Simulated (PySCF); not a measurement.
Spectroscopy problems

Non-relativistic Hamiltonian, equivalent nuclei averaged, isolated molecule, one computed conformer. Geometry: GFN2-xTB; GIAO PBE0/pcSseg-1 shieldings; PySCF 2.14.0 with density-fitted response routines.

Shifts are taken against calculated references (same method and geometry level): $^{1}$H, $^{13}$C against TMS. Where no couplings were computed, multiplicities follow the n + 1 count of equivalent neighbours, and m marks all less simple cases (inequivalent or close neighbours, rings, F or P nearby). Shifts are as computed. Against solution values, carbons near 30 ppm lie about +3 ppm off and those near 130 ppm about +5 ppm. Of 1211 compounds with measured shifts, 218 miss one by over three times the rms of a fit or turn the order of signals round; such compounds aren't used in these exercises.

Q: C$_{4}$H$_{12}$N$_{2}$Si. $^{1}$H NMR (500 MHz, computed): δ 6.46 (m, 1H), 4.73 (s, 3H), 3.93 (m, 1H), 3.58 (m, 1H), 2.82 (s, 3H), 2.70 (s, 3H). $^{13}$C{$^{1}$H} NMR (computed): δ 150.4, 85.3, 36.0, 35.8. Identify the compound.

A: `C=CN(C)N(C)[SiH3]`. Rings plus π bonds: 1 (no ring in the answer). 4 carbon signals for 4 carbons: no two carbons are equivalent. Carbon types of the structure: 1 × CH, 1 × CH2, 2 × CH3, leaving 3 H on heteroatoms. δC 150.4: alkene carbon bearing nitrogen; an sp2 carbon further deshielded by the attached heteroatom. δC 85.3: β carbon of an enol-ether or enamine type C=C; the O or N lone pair pushes π density onto this β carbon and shields it. δH 6.46: hydrogen on an alkene carbon bearing nitrogen; attached to an sp2 carbon and in the plane of the double bond. δH 2.82, 2.70: hydrogen on a methyl carbon bonded to N; its carbon carries N, an electronegative neighbour.

The data come from this structure; uniqueness wasn't tested.

Q: C$_{5}$H$_{9}$NOSi. $^{1}$H NMR (400 MHz, computed): δ 5.48 (m, 1H), 4.47 (s, 2H), 2.03 (m, 1H), 1.90 (m, 2H), 1.75 (m, 1H), 1.54 (m, 2H). $^{13}$C{$^{1}$H} NMR (computed): δ 120.8 (C), 51.5 (CH2), 22.9 (CH2), 15.1 (CH2). Give a structure.

A: `N#CCO[SiH]1CCC1`. Rings plus π bonds: 3 (1 ring in the answer). 4 carbon signals for 5 carbons: some carbons are equivalent by symmetry or fast rotation. Carbon types of the structure: 1 × C, 4 × CH2, leaving 1 H on heteroatoms. δC 120.8: nitrile carbon; typical of a nitrile. δC 51.5: sp3 CH2 bonded to O, α to a nitrile; deshielded by the electronegative neighbour. δC 15.1: sp3 CH2 in a ring; a saturated carbon with 2 carbon neighbours and no heteroatom attached. δH 4.47: hydrogen on an sp3 CH2 bonded to O, α to a nitrile; its carbon carries O, which withdraws density.

The shifts were computed for this structure.

Timing: of two timed runs behind this (PBE0/pcSseg-1 NMR shielding; inputs of 17 to 19 atoms), the shorter took 28 s of wall time and the longer 60 s, on one thread of Arm Neoverse N1 (where recorded). Some hosts were shared with other jobs.
